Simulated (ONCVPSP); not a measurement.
**Pseudopotential generation for Rb (Z = 37): ONCV, PBEsol, scalar-relativistic.**

ONCVPSP 4.0.1 was run on this input:

```
# ATOM AND REFERENCE CONFIGURATION
# atsym  z   nc   nv     iexc    psfile
  Rb 37.00    8    1  -116133      upf
#
#   n    l    f
    1    0    2.00
    2    0    2.00
    2    1    6.00
    3    0    2.00
    3    1    6.00
    3    2   10.00
    4    0    2.00
    4    1    6.00
    5    0    1.00
#
# PSEUDOPOTENTIAL AND OPTIMIZATION
# lmax
    2
#
#   l,   rc,      ep,       ncon, nbas, qcut
    0    3.55    0.00    5    8    2.30
    1    2.95    0.26    5    8    3.40
    2    3.20    0.36    4    9    3.00
#
# LOCAL POTENTIAL
# lloc, lpopt,  rc(5),   dvloc0
    4    5    2.20    0.00
#
# VANDERBILT-KLEINMAN-BYLANDER PROJECTORs
# l, nproj, debl
    0    1    1.80
    1    3    3.90
    2    2    1.10
#
# MODEL CORE CHARGE
# icmod, fcfact, rcfact
    0    0.00    0.00
#
# LOG DERIVATIVE ANALYSIS
# epsh1, epsh2, depsh
   -2.00    5.00    0.02
#
# OUTPUT GRID
# rlmax, drl
    6.00    0.01
#
# TEST CONFIGURATIONS
# ncnf
    2
# nvcnf
#   n    l    f
    1
    5    0    0.50
#
    2
    5    0    0.00
    5    1    1.00
#
```

Command:

```bash
oncvpsp.x < Rb.dat > Rb.out
```

Output (shortened: citation, most of the input echo, consistency checks and plot data are left out):

```
[... start of the log left out ...]

    Fraction of norm inside rc  0.191639
    Optimizing pswf for qcut=   2.30 a_B^-1,  ecut=   2.64 Ha
    Residual kinetic energy error=  2.47D-04 Ha

    Energy error per electron        Cutoff
         Ha          eV             Ha
         0.01000     0.27211        0.29
         0.00100     0.02721        1.05
         0.00010     0.00272        8.42
         0.00001     0.00027       12.55

   Wellstate for l =  1  n =  5
     eigenvalue =   0.2600
     asymptotic potential =   0.7600
     half-point radius =  4.6702

   Wellstate for l =  1  n =  8
     eigenvalue =   4.1600
     asymptotic potential =   4.6600
     half-point radius =  4.6535

   Wellstate for l =  1  n = 10
     eigenvalue =   8.0600
     asymptotic potential =   8.5600
     half-point radius =  4.6807

Calculating optimized projector #   1

 for l=   1

    Fraction of norm inside rc  0.229862
    Optimizing pswf for qcut=   3.40 a_B^-1,  ecut=   5.79 Ha
    Residual kinetic energy error=  8.78D-04 Ha
 ERROR pspot:  first pseudo wave function has node,          program will stop
 ERROR pspot: try changing psp parameters for this l
```

The run stopped because the optimised pseudo-wave of the first projector has a node, so the radial equation cannot be inverted for a potential.

The run took about 0.69 s on one core of a shared server CPU.
